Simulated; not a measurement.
Harmonic frequencies (cm⁻¹) at PBE0-D4/def2-TZVP from the program: 59, 80, 91, 185, 251, 347, 363, 415, 482, 488, 525, 590, 705, 783, 815, 868, 920, 931, 937, 1109, 2225, 2238, 2242, 2263.

(1) Which molecule is it?
A. `FB1[SiH2][SiH2]1`
B. `F[SiH]1COC=N1`
C. `[SiH3][SiH]1OC1(Cl)Cl`
D. `COC(O)F`

Results:

(1) C.

Wall times of runs on species here: PBE0-D4/def2-TZVP vibrational analysis (4 runs), 91 s to 2.5 min each. They ran on 2 to 4 threads of Arm Neoverse V1 or Intel Xeon 6975P-C. Shared hosts; development build.
